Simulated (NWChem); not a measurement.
System: C4H16Al2N2; SMILES of its parts [CH3][Al]([CH3])[NH2].[CH3][Al]([CH3])[NH2]

Input file for NWChem:

```
start job
memory heap 200 mb stack 900 mb global 1100 mb
geometry units angstroms noautosym nocenter noautoz
  Al     0.000010     1.446981    -0.000021
  Al    -0.000010    -1.446971    -0.000021
  N     -0.000092     0.000007     1.366208
  H     -0.816922    -0.000025     1.977042
  H      0.816764     0.000032     1.977002
  C      1.740331     2.391711     0.000197
  H      1.855816     3.040688    -0.879264
  H      2.601530     1.708201     0.001094
  H      1.854994     3.041950     0.878831
  C     -1.740286     2.391754    -0.000258
  H     -1.854921     3.041977    -0.878907
  H     -1.855766     3.040752     0.879188
  H     -2.601503     1.708266    -0.001154
  N      0.000092     0.000006    -1.366246
  H     -0.816761     0.000033    -1.977043
  H      0.816921    -0.000026    -1.977082
  C      1.740286    -2.391742     0.000093
  H      1.855097    -3.042012    -0.878498
  H      1.855591    -3.040694     0.879597
  H      2.601503    -1.708254    -0.000667
  C     -1.740331    -2.391699    -0.000154
  H     -1.855642    -3.040630    -0.879673
  H     -2.601530    -1.708188     0.000607
  H     -1.855169    -3.041983     0.878422
end
basis spherical
  * library pcsseg-1
end
dft
  xc bhlyp
  iterations 150
  semidirect filesize 400000000
end
property
  shielding 6 1 3 4 6 7 8
end
task dft property
```

Parts of the log:

```
             Northwest Computational Chemistry Package (NWChem) 7.3.0
             --------------------------------------------------------

                             Geometry "geometry" -> ""
                             -------------------------

 Output coordinates in angstroms (scale by  1.889725989 to convert to a.u.)

  No.       Tag          Charge          X              Y              Z
 ---- ---------------- ---------- -------------- -------------- --------------
    1 Al                  13.0000     0.00001000     1.44698100    -0.00002100
    2 Al                  13.0000    -0.00001000    -1.44697100    -0.00002100
    3 N                    7.0000    -0.00009200     0.00000700     1.36620800
    4 H                    1.0000    -0.81692200    -0.00002500     1.97704200
    5 H                    1.0000     0.81676400     0.00003200     1.97700200
    6 C                    6.0000     1.74033100     2.39171100     0.00019700
    7 H                    1.0000     1.85581600     3.04068800    -0.87926400
    8 H                    1.0000     2.60153000     1.70820100     0.00109400
    9 H                    1.0000     1.85499400     3.04195000     0.87883100
   10 C                    6.0000    -1.74028600     2.39175400    -0.00025800
   11 H                    1.0000    -1.85492100     3.04197700    -0.87890700
   12 H                    1.0000    -1.85576600     3.04075200     0.87918800
   13 H                    1.0000    -2.60150300     1.70826600    -0.00115400
   14 N                    7.0000     0.00009200     0.00000600    -1.36624600
   15 H                    1.0000    -0.81676100     0.00003300    -1.97704300
   16 H                    1.0000     0.81692100    -0.00002600    -1.97708200
   17 C                    6.0000     1.74028600    -2.39174200     0.00009300
   18 H                    1.0000     1.85509700    -3.04201200    -0.87849800
   19 H                    1.0000     1.85559100    -3.04069400     0.87959700
   20 H                    1.0000     2.60150300    -1.70825400    -0.00066700
   21 C                    6.0000    -1.74033100    -2.39169900    -0.00015400
   22 H                    1.0000    -1.85564200    -3.04063000    -0.87967300
   23 H                    1.0000    -2.60153000    -1.70818800     0.00060700
   24 H                    1.0000    -1.85516900    -3.04198300     0.87842200

 Effective nuclear repulsion energy (a.u.)     542.1076649997

                              NWChem Property Module
                              ----------------------

  itol2e modified to match energy
  convergence criterion.

                                 NWChem DFT Module
                                 -----------------

 Summary of "ao basis" -> "ao basis" (spherical)
 ------------------------------------------------------------------------------
       Tag                 Description            Shells   Functions and Types
 ---------------- ------------------------------  ------  ---------------------
 Al                         pcsseg-1                10       24   4s5p1d
 N                          pcsseg-1                 7       17   3s3p1d
 H                          pcsseg-1                 3        5   2s1p
 C                          pcsseg-1                 7       17   3s3p1d

  itol2e modified to match energy
  convergence criterion.

[...]

          -----------------------------------------
          Chemical Shielding Tensors (GIAO, in ppm)
          -----------------------------------------

                                NWChem CPHF Module
                                ------------------

  scftype          =     RHF
  nclosed          =       40
  nopen            =        0
  variables        =     7600
  # of vectors     =        3
  tolerance        = 0.10D-03
  level shift      = 0.00D+00
  max iterations   =       50
  max subspace     =       30

 SCF residual:    3.2429334248953003E-005

Iterative solution of linear equations
  No. of variables     7600
  No. of equations        3
  Maximum subspace       30
        Iterations       50
       Convergence  1.0D-04

   iter   nsub   residual    time
   ----  ------  --------  ---------
     1      3    1.20D+00     280.5
     2      6    6.20D-02     305.3
     3      9    7.51D-03     329.2
     4     12    7.03D-04     353.1
     5     15    6.19D-05     377.4

------------------------------------------------------------
EAF file 0: "./job.aoints.0" size=985137152 bytes
------------------------------------------------------------
               write      read    awrite     aread      wait
               -----      ----    ------     -----      ----
     calls:     1879         0         0         0         0
   data(b): 9.85e+08  0.00e+00  0.00e+00  0.00e+00
   time(s): 0.00e+00  0.00e+00  0.00e+00  0.00e+00  0.00e+00
rate(mb/s): 0.00e+00  0.00e+00
------------------------------------------------------------

      Atom:    1  Al
        Diamagnetic
    792.3267      0.0000     -0.0001
      0.0000    797.4747      0.0000
     -0.0001      0.0000    793.3467

        Paramagnetic
   -295.6257     -0.0020      0.0128
     -0.0020   -420.1326     -0.0004
      0.0128     -0.0004   -421.5492

        Total Shielding Tensor
    496.7010     -0.0020      0.0127
     -0.0020    377.3421     -0.0004
      0.0127     -0.0004    371.7976

           isotropic =     415.2802
          anisotropy =     122.1312

          Principal Components and Axis System
                 1           2           3
              496.7010    377.3421    371.7976

      1         1.0000      0.0000     -0.0001
      2        -0.0000      1.0000      0.0001
      3         0.0001     -0.0001      1.0000

      Atom:    2  N
        Diamagnetic
    313.4357      0.0005     -0.0005
      0.0005    317.8835     -0.0001
     -0.0005     -0.0001    316.2541

        Paramagnetic
    -80.6617      0.0003      0.0002
      0.0003    -85.3449     -0.0000
      0.0002     -0.0000    -78.4413

        Total Shielding Tensor
    232.7739      0.0008     -0.0004
      0.0008    232.5386     -0.0001
     -0.0004     -0.0001    237.8128

           isotropic =     234.3751
          anisotropy =       5.1565

          Principal Components and Axis System
                 1           2           3
              237.8128    232.7739    232.5386

      1        -0.0001      1.0000     -0.0034
      2        -0.0000      0.0034      1.0000
      3         1.0000      0.0001      0.0000

      Atom:    3  H
        Diamagnetic
     32.9198      0.0006     -9.6928
      0.0006     24.7475     -0.0001
     -9.6928     -0.0001     32.1898

        Paramagnetic
      1.1173     -0.0002      2.2938
     -0.0002      1.3861     -0.0001
      2.2938     -0.0001      0.7302

        Total Shielding Tensor
     34.0371      0.0004     -7.3990
      0.0004     26.1336     -0.0002
     -7.3990     -0.0002     32.9201

           isotropic =      31.0303
          anisotropy =      14.8026

          Principal Components and Axis System
                 1           2           3
               40.8987     26.1336     26.0585

      1         0.7332      0.0016      0.6800
      2         0.0000      1.0000     -0.0024
      3        -0.6800      0.0018      0.7332

      Atom:    4  C
        Diamagnetic
    254.1886      4.1992      0.0013
      4.1992    252.0599     -0.0002
      0.0013     -0.0002    247.5131

        Paramagnetic
    -59.3710     -4.5137     -0.0005
     -4.5137    -55.2864     -0.0023
     -0.0005     -0.0023    -49.4862

        Total Shielding Tensor
    194.8177     -0.3145      0.0008
     -0.3145    196.7734     -0.0025
      0.0008     -0.0025    198.0268

           isotropic =     196.5393
          anisotropy =       2.2313

          Principal Components and Axis System
                 1           2           3
              198.0268    196.8228    194.7683

      1         0.0005     -0.1550      0.9879
      2        -0.0021      0.9879      0.1550
      3         1.0000      0.0021     -0.0001

      Atom:    5  H
        Diamagnetic
     26.9990      3.6839     -2.4008
      3.6839     31.8449     -7.3916
     -2.4008     -7.3916     32.5688

        Paramagnetic
      2.3971     -1.4888      0.7036
     -1.4888      1.5397      1.9553
      0.7036      1.9553      1.4702

        Total Shielding Tensor
     29.3962      2.1951     -1.6972
      2.1951     33.3846     -5.4363
     -1.6972     -5.4363     34.0391

           isotropic =      32.2733
          anisotropy =      11.4036

          Principal Components and Axis System
                 1           2           3
               39.8757     28.9409     28.0032

      1        -0.2534      0.8202     -0.5129
      2        -0.6700      0.2336      0.7046
      3         0.6978      0.5222      0.4904

      Atom:    6  H
        Diamagnetic
     37.6907     -4.1440      0.0107
     -4.1440     30.6511     -0.0061
      0.0107     -0.0061     23.3901

        Paramagnetic
     -0.7902      0.8534     -0.0033
      0.8534      2.1918      0.0015
     -0.0033      0.0015      3.9562

        Total Shielding Tensor
     36.9005     -3.2906      0.0075
     -3.2906     32.8429     -0.0046
      0.0075     -0.0046     27.3463

           isotropic =      32.3632
          anisotropy =       9.5613

[...]
```

Level: BHandHLYP/pcSseg-1, GIAO. All runs use the structure optimised with B3LYP/6-31G* (spherical d). No frequency run checked for a minimum. The output numbers the shielded atoms by their place in the input's list. The printed shielding anisotropy is the first printed principal value minus the mean of the other two.
